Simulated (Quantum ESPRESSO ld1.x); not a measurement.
Results of a calculation; reference values are marked as such.
Question: Po, 84 electrons, occupied as [Xe] 4f14 5d9 6s2 6p4 7s1 (not the ground configuration). Level of theory: non-relativistic Kohn-Sham, LDA (Slater exchange, Perdew-Wang correlation), spin-unpolarised, spherical densities, point nucleus; relativity is left out, which matters for an element this heavy (ld1.x of Quantum ESPRESSO 7.5). Some entries of the table are withheld. Estimate them.

| orbital | occ. | eigenvalue (hartree) | <1/r> (bohr^-1) | <r> (bohr) |
|---|---|---|---|---|
| 1s | 2 | -3051.40 | 83.40 | 0.01802 |
| 2s | 2 | -517.695 | (1) | 0.07571 |
| 2p | 6 | -499.191 | 19.74 | 0.06390 |
| 3s | 2 | -125.195 | 7.677 | 0.1901 |
| 3p | 6 | -116.310 | 7.639 | 0.1807 |
| 3d | 10 | -99.6699 | 7.580 | 0.1572 |
| 4s | 2 | -28.8275 | 3.402 | 0.4135 |
| 4p | 6 | (2) | (3) | 0.4153 |
| 4d | 10 | -17.5782 | 3.152 | 0.4173 |
| 4f | 14 | -7.61068 | 2.861 | 0.4201 |
| 5s | 2 | (4) | 1.492 | 0.8980 |
| 5p | 6 | -4.01608 | 1.392 | 0.9541 |
| 5d | 9 | -1.71813 | 1.153 | 1.135 |
| 6s | 2 | -0.68009 | 0.5829 | 2.189 |
| 6p | 4 | -0.36860 | (5) | 2.599 |
| 7s | 1 | -0.07133 | 0.1918 | 6.448 |
| 6d | 0 | -0.03036 | 0.2244 | 5.828 |
| 7p | 0 | -0.03033 | (6) | 8.531 |

Answer: 
(1) 2s <1/r> (bohr^-1): 19.69
(2) 4p eigenvalue (hartree): -24.8862
(3) 4p <1/r> (bohr^-1): 3.320
(4) 5s eigenvalue (hartree): -5.39659
(5) 6p <1/r> (bohr^-1): 0.4886
(6) 7p <1/r> (bohr^-1): 0.1437

The run behind this took 1.2 s on one thread (processor not recorded).
